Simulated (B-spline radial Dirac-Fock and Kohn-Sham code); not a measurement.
ΔSCF core binding energies without Breit or QED terms, calculated with a radial B-spline solver.

A sound run for uranium as U⁷⁺, [Xe] 4f14 5d10 6s2 6p5: The ground state converged in 10 iterations, with total energy -28042.62409 Ha, virial ratio 1.81821 and highest orbital energy -102.38 eV. ΔSCF binding energies: K (1s) 116430.8 eV, L3 (2p3/2) 17328.8 eV, M5 (3d5/2) 3664.2 eV.

A second run, with one unsound setting: The ground state converged in 10 iterations, with total energy -28038.07062 Ha, virial ratio 1.81818 and highest orbital energy -102.17 eV. ΔSCF binding energies: K (1s) 116429.2 eV, L3 (2p3/2) 17331.5 eV, M5 (3d5/2) 3667.3 eV.

```
iter   energy (Ha)        error
   1   -28024.71060097  3.49e+00
   2   -28036.77090843  3.94e-01
   3   -28037.94339471  1.27e-01
   4   -28038.05257624  4.53e-02
   5   -28038.06955307  1.12e-02
   6   -28038.07053074  3.54e-03
   7   -28038.07061889  3.00e-04
   8   -28038.07061973  3.15e-05
   9   -28038.07061974  1.04e-06
  10   -28038.07061974  1.31e-07
```

Question: Which fault fits the second run best?
A. functional not served
B. overfilled shell
C. spline order too low
D. speed of light below Z

Answer: C. The input had order = 3: order is too low for an accurate radial basis.
